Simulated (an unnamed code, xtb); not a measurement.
## C3H5F3OSi: which of two isomers lies lower

Structure I is `O=CCC[Si](F)(F)F`, a singlet and structure II is `C=C(OC)[Si](F)(F)F`, a singlet. Both are isolated molecules in the gas phase, relaxed with r2SCAN-D4/def2-SVP, each in the lowest conformer that the search found.

Quicker runs give these differences E(II) − E(I): GFN2-xTB +10.7 kcal/mol; HF/STO-3G +16.5 kcal/mol (at GFN2-xTB geometries); r2SCAN-D4/def2-SVP//GFN2-xTB +23.0 kcal/mol.

Question: Estimate E(II) − E(I) at the level CCSD(T)/def2-SVP + ΔMP2/def2-TZVPP.

Answer: Calculated at CCSD(T)/def2-SVP + ΔMP2/def2-TZVPP: E(II) − E(I) = +20.5 kcal/mol, so structure I lies lower.

The same difference at several levels:

```json
{"level": "GFN2-xTB", "geometry": "GFN2-xTB", "E(II) − E(I) (kcal/mol)": "+10.7", "departure from the last row (kcal/mol)": "−9.9", "job, with rough time for the two": "optimisation"}
{"level": "HF/STO-3G", "geometry": "GFN2-xTB", "E(II) − E(I) (kcal/mol)": "+16.5", "departure from the last row (kcal/mol)": "−4.0", "job, with rough time for the two": "single point, 0.42 s"}
{"level": "r2SCAN-D4/def2-SVP//GFN2-xTB", "geometry": "GFN2-xTB", "E(II) − E(I) (kcal/mol)": "+23.0", "departure from the last row (kcal/mol)": "+2.5", "job, with rough time for the two": "single point, 4.2 s"}
{"level": "r2SCAN-D4/def2-SVP", "geometry": "r2SCAN-D4/def2-SVP", "E(II) − E(I) (kcal/mol)": "+23.1", "departure from the last row (kcal/mol)": "+2.6", "job, with rough time for the two": "optimisation, 60 s"}
{"level": "HF/def2-SVP", "geometry": "r2SCAN-D4/def2-SVP", "E(II) − E(I) (kcal/mol)": "+23.1", "departure from the last row (kcal/mol)": "+2.5", "job, with rough time for the two": "part of the CCSD(T) run"}
{"level": "MP2/def2-SVP", "geometry": "r2SCAN-D4/def2-SVP", "E(II) − E(I) (kcal/mol)": "+26.1", "departure from the last row (kcal/mol)": "+5.6", "job, with rough time for the two": "part of the CCSD(T) run"}
{"level": "CCSD(T)/def2-SVP", "geometry": "r2SCAN-D4/def2-SVP", "E(II) − E(I) (kcal/mol)": "+24.6", "departure from the last row (kcal/mol)": "+4.1", "job, with rough time for the two": "single point"}
{"level": "CCSD(T)/def2-SVP + ΔMP2/def2-TZVPP", "geometry": "r2SCAN-D4/def2-SVP", "E(II) − E(I) (kcal/mol)": "+20.5", "departure from the last row (kcal/mol)": "", "job, with rough time for the two": "single point, 1.9 min"}
```

As drawn, II has 1 C=C, 2 C–O in place of 1 C=O, 2 C–C.

None of the levels shown reverses the order. The largest departure from CCSD(T)/def2-SVP + ΔMP2/def2-TZVPP is that of GFN2-xTB, 9.9 kcal/mol. The last row adds to CCSD(T) the change of the MP2 difference between the two basis sets, here −4.1 kcal/mol, a large step that makes the value less sure.

With thermal terms from frequencies at re-optimised GFN2-xTB minima (ideal gas, soft modes damped towards free rotors, one conformer each, 298.15 K, 1 atm): on the last row, ΔE + ΔZPE = +20.0, ΔH = +20.4, ΔG = +19.5 kcal/mol.

The correlated steps freeze 12 core orbitals. Codes used: unnamed code, xtb 6.7.1; the last row on 4 threads of Arm Neoverse V1 on a shared host.

Wall time of the runs with 13 atoms in the input: unnamed code (10 runs), 0.2 to 46 s each. They ran on 4 threads of Arm Neoverse V1. The machines were shared, and the unnamed code was a development build.
